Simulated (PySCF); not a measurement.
# Broadened absorption spectrum of C5H12GeOS

C5H12GeOS.
Atom-mapped SMILES: `[GeH3:1][O:2][C@@H:3]1[CH2:4][CH2:5][CH2:6][CH2:7][S:8]1` (hydrogens: H9, H10, H11 on Ge1; H12 on C3; H13, H14 on C4; H15, H16 on C5; H17, H18 on C6; H19, H20 on C7)

Structure used (PBE0-D3(BJ)/def2-SVP), in Å, numbered top down from 1:
```xyz
20
C5H12GeOS angstrom
Ge     3.3697   -0.5976    0.1442
O      2.0594    0.6138    0.3714
C      0.8149    0.4094   -0.1979
C     -0.0506    1.6385   -0.0097
C     -1.4151    1.5126   -0.6814
C     -2.2398    0.3262   -0.1903
C     -1.5267   -1.0046   -0.3734
S      0.0248   -1.0745    0.5683
H      3.2282   -1.7359    1.1658
H      4.6502    0.2121    0.3859
H      3.2806   -1.1196   -1.3031
H      0.8957    0.1833   -1.2836
H     -0.1555    1.8128    1.0737
H      0.5017    2.4975   -0.4266
H     -1.2717    1.4220   -1.7738
H     -1.9822    2.4442   -0.5275
H     -3.2002    0.2971   -0.7333
H     -2.4794    0.4550    0.8786
H     -1.3148   -1.1961   -1.4399
H     -2.1369   -1.8437   -0.0074
```

Level of theory: PySCF 2.14.0, density-fitted response routines, TDDFT PBE0/def2-SVPD, vertical, gas phase, core orbitals frozen in the response. The PBE0/def2-SVPD calculation is non-relativistic and has no spin–orbit coupling, an omission that weighs most on germanium.

Computed states:

```tsv
state	E (eV)	f
S1	5.02	0.0033
S2	5.77	0.022
S3	5.89	0.0053
S4	6.26	0.027
S5	6.29	0.0069
S6	6.35	0.032
S7	6.68	0.019
S8	6.83	0.0097
S9	7.04	0.016
S10	7.05	0.012
```

Each state is given a Gaussian of 0.25 eV full width at half maximum, with ε(max) = 2.175×10⁸ f / Δν̃ (Δν̃ the width in cm⁻¹). The width is an assumption, not a result. The curve ends short of the highest state used, and states not computed would add to its high-energy end.

Question: Give the broadened spectrum and its maxima.

Answer: 
(E (eV), ε (L mol⁻¹ cm⁻¹)): (4.64, 1), (4.69, 3), (4.74, 12), (4.80, 46), (4.85, 106), (4.90, 198), (4.95, 295), (5.00, 353), (5.05, 339), (5.11, 240), (5.16, 141), (5.21, 67), (5.26, 25), (5.31, 8), (5.37, 3), (5.42, 10), (5.47, 43), (5.52, 147), (5.57, 403), (5.62, 891), (5.68, 1740), (5.73, 2413), (5.78, 2733), (5.83, 2555), (5.88, 2000), (5.93, 1348), (5.99, 801), (6.04, 762), (6.09, 1266), (6.14, 2390), (6.19, 3985), (6.24, 5559), (6.30, 6492), (6.35, 6033), (6.40, 4685), (6.45, 3120)

Maxima: 247 nm (5.02 eV), ε about 360, made up of S1 (100%); 214 nm (5.79 eV), ε about 2700, made up of S2 (87%) and S3 (13%); 197 nm (6.30 eV), ε about 6500, made up of S4 (40%), S5 (11%) and S6 (48%) (ε in L mol⁻¹ cm⁻¹; maxima over ε = 5, shares over 10%).

Question: Coming from long wavelengths, where does ε first pass 100 L mol⁻¹ cm⁻¹?

Answer: At about 256 nm (4.85 eV), 0.17 eV below S1.

Question: What would ε be at 6.30 eV, the highest of these maxima, with half the width (0.125 eV)?

Answer: About 10200 L mol⁻¹ cm⁻¹ against 6500, a factor of about 1.6; a lone state at its own centre would give exactly 2.

Question: On this curve, what absorbance would a 10⁻⁴ mol/L sample give at 266 nm over a 1 cm path?

Answer: 266 nm is 4.661 eV, where ε is about 1.4 L mol⁻¹ cm⁻¹, so A = ε c l ≈ 0.00014 (Beer–Lambert, with the gas-phase spectrum and the assumed width).

All these states lie below the vertical ionisation energy of 8.26 eV (ΔSCF).

One conformer stands for the species.

Cost: the TDDFT PBE0/def2-SVPD run behind this (20 atoms in its input) took 5.5 min of wall time on one thread of Arm Neoverse N1, with a peak memory of 1.2 GiB. The host was shared with other jobs, which can slow a run.
